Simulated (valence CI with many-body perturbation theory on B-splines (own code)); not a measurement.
# Forbidden lines of Bk⁹²⁺

Calculated by relativistic CI+MBPT: three valence electrons over a frozen Dirac-Fock core [He], radial functions for each j: 11 s, 11 p, 9 d, 7 f, 5 g, 2 h, 1 i, with the one-electron correlation potential Σ1 (screened to all orders), the two-electron term Σ2, the three-electron term Σ3, Breit, model QED; selected single and double excitations, second order for the rest (own B-spline code, finite nucleus).

The last digits are not significant, and no measured levels were compared; by estimate large intervals hold to a few tenths of a per cent, small ones and those within an open d or f shell to about a per cent.

Lines 51 to 59 of 59 in falling wavelength, among levels below 28916 eV, chosen from the decays that carry over 1 % of a level's rate. Wavelengths and rates use the calculated energies. Electric multipoles are in the length gauge, E1 and E2 with the static RPA response of the core. Weak lines are less certain than strong ones. Lines between different terms over intervals too small for the method are left out, as are lines whose strength nearly cancels. The highest levels of a list are the least certain.

Levels are named by their leading jj configuration (3d3/2^4 stands for four electrons in 3d with j = 3/2), which in mixed levels can hold well under half, so a name can repeat and another be missing. Letters in brackets count levels of one name in rising energy.

```json
{"λ vac (nm)": "0.05337", "Upper": "(2s 2p3/2 3d5/2) J=1/2", "Lower": "(2s^2 2p3/2) J=3/2", "Type": "E2", "A (s⁻¹)": "6.42e+13", "Branch %": "1.6"}
{"λ vac (nm)": "0.05336", "Upper": "(2p1/2 2p3/2 3d5/2) J=7/2", "Lower": "(2s 2p1/2 2p3/2) J=5/2", "Type": "E2", "A (s⁻¹)": "5.18e+12", "Branch %": "2.4"}
{"λ vac (nm)": "0.05326", "Upper": "(2p1/2 2p3/2 3d5/2) J=7/2", "Lower": "(2s 2p1/2 2p3/2) J=3/2 [a]", "Type": "E2", "A (s⁻¹)": "8.08e+13", "Branch %": "36.7"}
{"λ vac (nm)": "0.05321", "Upper": "(2s 2p3/2 3d5/2) J=7/2 [b]", "Lower": "(2s^2 2p3/2) J=3/2", "Type": "E2", "A (s⁻¹)": "7.07e+13", "Branch %": "5.1"}
{"λ vac (nm)": "0.05311", "Upper": "(2s^2 4f5/2) J=5/2", "Lower": "(2s^2 2p3/2) J=3/2", "Type": "E2", "A (s⁻¹)": "2.71e+13", "Branch %": "1.1"}
{"λ vac (nm)": "0.05294", "Upper": "(2s^2 4f7/2) J=7/2", "Lower": "(2s^2 2p3/2) J=3/2", "Type": "E2", "A (s⁻¹)": "2.00e+13", "Branch %": "1.5"}
{"λ vac (nm)": "0.04375", "Upper": "(2s 2p1/2 4p3/2) J=5/2", "Lower": "(2s 2p1/2^2) J=1/2", "Type": "E2", "A (s⁻¹)": "3.76e+12", "Branch %": "2.0"}
{"λ vac (nm)": "0.04357", "Upper": "(2s^2 4p3/2) J=3/2", "Lower": "(2s^2 2p1/2) J=1/2", "Type": "E2", "A (s⁻¹)": "4.71e+12", "Branch %": "2.2"}
{"λ vac (nm)": "0.04303", "Upper": "(2s 2p1/2 4d3/2) J=5/2", "Lower": "(2s^2 2p1/2) J=1/2", "Type": "E2", "A (s⁻¹)": "1.09e+13", "Branch %": "1.5"}
```

The run behind this needed 1.9 min of wall time on one thread of Arm Neoverse V2. The host was shared, so the time is rough.
